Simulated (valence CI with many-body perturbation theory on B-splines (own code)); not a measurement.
## Level structure of Ts12+

Calculated by relativistic CI+MBPT: five valence electrons over a frozen Dirac-Fock core [Rn] 5f14, radial functions for each j: 7 s, 7 p, 8 d, 6 f, 4 g, 1 h, with the one-electron correlation potential Σ1 (screened to all orders), the two-electron term Σ2, the three-electron term Σ3, Breit, model QED; selected single and double excitations, second order for the rest, scaled by the run's own slope (own B-spline code, finite nucleus).

No measured levels were compared; by estimate terms of the open shell hold to 2 to 4 % of their energy, and close levels can change places. Among the levels kept, up to 1200 cm⁻¹ of a level comes from second order outside the variational space, and about a tenth of that is noise between levels of different J, which matters for small intervals. Excitations out of the core, of the other parity, are not computed and may begin above about 47.8 eV (a cautious bound); beyond it only levels of the ground parity were kept, without lifetimes. The start configuration was taken from a lighter ion of the sequence.

Levels 91 to 123 of 123, with energies above the lowest level, (6d3/2^4 6d5/2) J=5/2. "Leading %" is the weight of the configuration and term that name the level; weights of strongly mixed levels are sums over their largest components and can fall short. In the jj column 3d3/2^4 stands for four electrons in 3d with j = 3/2. Lifetimes count E1, E2, E3, M1 and M2 decay at the calculated energies, and are blank where another channel may lead or the interval is too uncertain; long ones can be off by a factor of two.

```
No.  Configuration  Term     J  E (cm⁻¹)  Leading %      g  Lifetime                  Leading jj
 91         6d4 7p   2G°   7/2    377390         19  1.064    173 ps  6d3/2^3 6d5/2 7p1/2 (95 %)
 92         6d4 7s    2D   5/2    379070         38  1.041   11.0 μs     6d3/2 6d5/2^3 7s (94 %)
 93         6d4 7p   4P°   3/2    380510         24  1.450   53.1 ps  6d3/2^3 6d5/2 7p1/2 (89 %)
 94         6d4 7s    4P   3/2    385500         61  1.488               6d3/2 6d5/2^3 7s (92 %)
 95         6d4 7s    2S   1/2    386440         71  1.828               6d3/2 6d5/2^3 7s (76 %)
 96         6d4 7s    4F   7/2    386790         42  1.137               6d3/2 6d5/2^3 7s (97 %)
 97         6d4 7s    2G   9/2    389880         72  1.148               6d3/2 6d5/2^3 7s (96 %)
 98         6d4 7s    2F   5/2    392580         54  0.991               6d3/2 6d5/2^3 7s (93 %)
 99         6d4 7s    2D   5/2    394060         51  1.217               6d3/2 6d5/2^3 7s (85 %)
100         6d4 7s    2G   7/2    396280         47  1.011               6d3/2 6d5/2^3 7s (94 %)
101         6d4 7s    2P   1/2    396670         61  1.190               6d3/2 6d5/2^3 7s (89 %)
102         6d4 7s    2D   3/2    400580         49  1.024               6d3/2 6d5/2^3 7s (90 %)
103        6d3 7s2    4F   3/2    413760         47  0.702                   6d3/2^3 7s^2 (93 %)
104         6d4 7s    4F   9/2    426830         42  1.232                     6d5/2^4 7s (94 %)
105         6d4 7s    2F   7/2    438810         42  1.101                     6d5/2^4 7s (95 %)
106         6d4 7s    2D   5/2    441540         44  1.238                     6d5/2^4 7s (86 %)
107         6d4 7s    2D   3/2    444600         47  0.961                     6d5/2^4 7s (92 %)
108        6d3 7s2    4F   5/2    468120         82  1.057             6d3/2^2 6d5/2 7s^2 (96 %)
109         6d4 7s    2S   1/2    471130         46  1.851                     6d5/2^4 7s (88 %)
110        6d3 7s2    4P   3/2    475590         38  1.202             6d3/2^2 6d5/2 7s^2 (95 %)
111        6d3 7s2    2G   7/2    480640         46  1.056             6d3/2^2 6d5/2 7s^2 (92 %)
112        6d3 7s2    2H   9/2    480840         45  1.045             6d3/2^2 6d5/2 7s^2 (96 %)
113        6d3 7s2    4P   1/2    482090         56  1.845             6d3/2^2 6d5/2 7s^2 (96 %)
114        6d3 7s2    2D   5/2    506880         38  1.275             6d3/2^2 6d5/2 7s^2 (90 %)
115        6d3 7s2    4F   7/2    534430         62  1.116             6d3/2 6d5/2^2 7s^2 (95 %)
116        6d3 7s2    4F   9/2    539410         51  1.143             6d3/2 6d5/2^2 7s^2 (95 %)
117        6d3 7s2    4P   3/2    545860         40  1.132             6d3/2 6d5/2^2 7s^2 (96 %)
118        6d3 7s2    2P   1/2    548700         57  1.490             6d3/2 6d5/2^2 7s^2 (96 %)
119        6d3 7s2    2H  11/2    550420         98  1.090             6d3/2 6d5/2^2 7s^2 (98 %)
120        6d3 7s2    4P   5/2    550920         38  1.278             6d3/2 6d5/2^2 7s^2 (91 %)
121        6d3 7s2    2D   5/2    560840         50  1.103             6d3/2 6d5/2^2 7s^2 (94 %)
122        6d3 7s2    2F   7/2    561610         77  1.096             6d3/2 6d5/2^2 7s^2 (95 %)
123        6d3 7s2    2D   3/2    582470         73  0.916             6d3/2 6d5/2^2 7s^2 (91 %)
```

Where two levels of one J and parity lie close, their mixing, g and order are uncertain.

The run behind this took 23 min on one thread of Intel Xeon at 2.3 GHz. The host was shared with other jobs, which can slow a run.
